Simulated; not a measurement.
`[CH3][AlH][O][SiH3]` + BH₃ → `[BH2][AlH][O][SiH3]` + CH₄ at 500 K and 1 bar (formal exchange of groups at the Al–C bond).

Calculated with an electronic-structure code (gas phase, PBE0-D4/def2-TZVP geometries, no zero-point term in ΔE). CCSD(T)/CBS adds triple-zeta CCSD(T) − MP2 to the extrapolated MP2 energy (def2 sets, frozen cores). This one scheme is used for every species. One conformer a species, not always the lowest.

```csv
species,CCSD(T)/CBS energy (Eh),H − E (kJ/mol),S (J/(mol·K))
`[CH3][AlH][O][SiH3]`,-648.63113,239.4,464.5
BH₃,-26.55200,86.8,208.8
`[BH2][AlH][O][SiH3]`,-634.71196,196.7,454.2
CH₄,-40.46206,135.6,206.8
```

H − E and S are ideal-gas, rigid-rotor, harmonic terms from PBE0-D4/def2-TZVP, for one conformer and one mirror image of each species. 1 Eh = 2625.50 kJ/mol, R = 8.31446 J/(mol·K).

Question: By hand: ΔE, ΔH, ΔS and ΔG.

Answer: ΔE = (-634.71196) + (-40.46206) − (-648.63113) − (-26.55200) = 0.00911 Eh = 23.9 kJ/mol. Δ(H − E) = 196.7 + 135.6 − 239.4 − 86.8 = 6.1, so ΔH = 30.0 kJ/mol. ΔS = 454.2 + 206.8 − 464.5 − 208.8 = -12.3 J/(mol·K). ΔG = 30.0 − 500 × (-12.3)/1000 = 36.1 kJ/mol.

Question: By hand: the equilibrium constant, and the temperature at which ΔG would vanish if ΔH and ΔS stayed fixed.

Answer: log₁₀ K = −ΔG/(RT ln 10) = -3.8. ΔH and −TΔS have one sign here, so there is no such temperature.

The number of gas molecules stays the same, so ΔS is small and ΔH decides. A doubt of 5 kJ/mol in ΔE shifts log₁₀ K by 0.5 here. Other conformers and mirror images would add mixing entropy, several J/(mol·K) or more a flexible species. Modes under 60 cm⁻¹, often nearly free rotors, make the harmonic entropy too high. These are equilibria of isolated gas molecules and say nothing of rates. Largest T1 diagnostic: 0.012 (customary marks: 0.02 for closed shells, 0.045 for open ones).

ΔS is within the doubt of such terms, so its sign, and with it that verdict, could turn.

Wall times of runs on species here (4 to 11 atoms): PBE0-D4/def2-TZVP relaxation (4 runs), 0.85 to 32 s each; PBE0-D4/def2-TZVP vibrational analysis (4 runs), 1.7 s to 3.6 min each. They ran on 2 threads of Arm Neoverse V2 (where recorded). Some hosts were shared, so the times are rough. The program was a development build.
